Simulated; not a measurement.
Ionisation ladder of nickel, from Ni XXIII to Ni XXVIII. Each ion is in the ground configuration listed by NIST, and IE = E(next ion) - E(this ion), with E = 0 for the bare nucleus. Method: Dirac Kohn-Sham, exchange-only PBE, spin-unpolarised, spherical densities, finite nucleus; open shells fill j = l - 1/2 first; Fermi nuclear charge, rms radius 3.7757 fm; computed with a radial shooting solver on a logarithmic mesh with Libxc functionals.

species    configuration  IE, Delta-SCF (eV)  -e(HOMO) (eV)   HOMO  <r> HOMO (bohr)  IE, NIST (eV)       kind  error (eV)
Ni XXIII    [He] 2s2 2p2              2010.3         1951.6  2p1/2            0.195           2008  semi-emp.        +2.2
Ni XXIV     [He] 2s2 2p1              2128.6         2069.2  2p1/2            0.192           2131  semi-emp.        -1.9
Ni XXV          [He] 2s2              2299.1         2249.7  2s1/2            0.223           2296  semi-emp.        +3.5
Ni XXVI         [He] 2s1              2395.6         2348.1  2s1/2            0.221         2399.3     theory        -3.7
Ni XXVII            [He]             10335.7        10122.7  1s1/2           0.0536        10288.9     theory       +46.8
Ni XXVIII            1s1             10735.7        10546.0  1s1/2           0.0530        10775.4     theory       -39.7

Reference values: NIST Atomic Spectra Database (exp. = measured, semi-emp. = semi-empirical, theory = theoretical value adopted there). Errors are taken from the NIST values before rounding. The ionisation energy per charge of the ion left behind rises most, in proportion, at Ni XXVII ([He]), from 92.139 to 382.80 eV. Against the entries that are not theoretical the mean signed error is +0.1 % and the largest +0.2 %. Spin polarisation and multiplet splitting are left out, so open shells lie too high by an amount that depends on their filling.

Beside tabulated values, note that spin-unpolarised runs miss the spin-polarisation part of the exchange energy of open shells.

Run times: 6 timed runs behind this took 0.02 to 0.04 s of wall time each (median 0.03 s), on one thread (processor not recorded).
